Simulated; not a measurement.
Pt IV, 75 electrons, occupied as [Kr] 4d10 4f14 5s1 5p6 5d7 6s1 (not the ground configuration). Method: Dirac Kohn-Sham, LDA (Slater exchange, Perdew-Wang correlation), spin-unpolarised, spherical densities, point nucleus; open shells fill j = l - 1/2 first; computed with a radial shooting solver on a logarithmic mesh with Libxc functionals.

Normalised radial functions P(r) = r R(r) (large component), r in bohr:

r	5p1/2	6s1/2
0.002096	0.0198	0.0533
0.002819	0.0279	0.0634
0.00379	0.0396	0.0734
0.005095	0.0567	0.0818
0.00685	0.0813	0.0859
0.00921	0.1155	0.0819
0.01238	0.1609	0.0652
0.01651	0.2142	0.0328
0.0222	0.2698	-0.0179
0.02985	0.3056	-0.0779
0.04014	0.2861	-0.1251
0.05396	0.1701	-0.1244
0.07255	-0.0551	-0.0471
0.09754	-0.3174	0.0889
0.1311	-0.4331	0.1868
0.1763	-0.2121	0.1209
0.237	0.2889	-0.1075
0.3187	0.6330	-0.2698
0.4285	0.3621	-0.1182
0.5761	-0.4172	0.2492
0.7745	-1.0677	0.4154
1.041	-1.1143	0.1177
1.4	-0.7014	-0.4287
1.882	-0.2768	-0.7737
2.531	-0.0646	-0.6978
3.402	-0.0078	-0.3740
4.574	-0.0004	-0.1131
6.15	0.0000	-0.0170

5p1/2: eigenvalue -108.41 eV, 3 radial nodes at r = 0.0681, 0.202, 0.497 bohr, <r> = 1.01 bohr, 90 % of the charge inside 1.47 bohr. 6s1/2: eigenvalue -34.666 eV, 5 radial nodes at r = 0.0202, 0.0810, 0.209, 0.474, 1.11 bohr, <r> = 2.26 bohr, 90 % of the charge inside 3.22 bohr.

The calculation behind this needed 0.24 s on one thread of Arm Neoverse N1. The host was shared with other jobs, which can slow a run.
